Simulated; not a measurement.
System: C3H4Cl, net charge 0, doublet state. It need not be the lowest isomer of its formula. 
Structure (B3LYP-D3(BJ)/def2-TZVP minimum search):
SMILES: C=[C]CCl
```xyz
8

C     -1.9715     0.0061    -0.6626
C     -0.7536    -0.0651    -1.1101
C      0.6418    -0.0785    -0.7570
Cl     0.8933     0.0583     1.0772
H     -2.8334    -0.0201    -1.3206
H     -2.1693     0.0961     0.4062
H      1.1843     0.7644    -1.1798
H      1.1319    -1.0076    -1.0404
```
Charge 0, spin multiplicity 2.

Quantity: atomisation energy (electronic, to ground-state atoms), in eV. Correlated levels leave the core frozen unless marked. UHF or UKS for open shells. Spin-orbit coupling is left out. Non-relativistic. The coupled-cluster limit lacks core correlation, which all-electron functionals hold. CBS(X,Y): correlation extrapolated as X^-3; Hartree-Fock from the larger set. The bracket is a focal-point correction in the basis named.

The UHF reference is spin-contaminated (<S^2> 0.17 over the pure value in the largest basis). 

```tsv
level	program	atomisation energy (eV)
SVWN5/def2-TZVPD	unnamed code	36.34
r2SCAN0-D4/def2-TZVPD	unnamed code + dftd4	31.24
HSE06/def2-TZVPD	unnamed code	…
B2GP-PLYP-D3(BJ)/def2-TZVPD	unnamed code + dftd3	…
PBE-QIDH/def2-TZVPD	unnamed code	31.30
RI-MP2/CBS(aug-cc-pV(T+d)Z,aug-cc-pV(Q+d)Z)+[CCSD(T)-MP2]/aug-cc-pV(T+d)Z	unnamed code	…
```

Some entries are withheld; supply them.


- HSE06/def2-TZVPD, atomisation energy (eV): 31.79
- B2GP-PLYP-D3(BJ)/def2-TZVPD, atomisation energy (eV): 31.02
- RI-MP2/CBS(aug-cc-pV(T+d)Z,aug-cc-pV(Q+d)Z)+[CCSD(T)-MP2]/aug-cc-pV(T+d)Z, atomisation energy (eV): 31.28
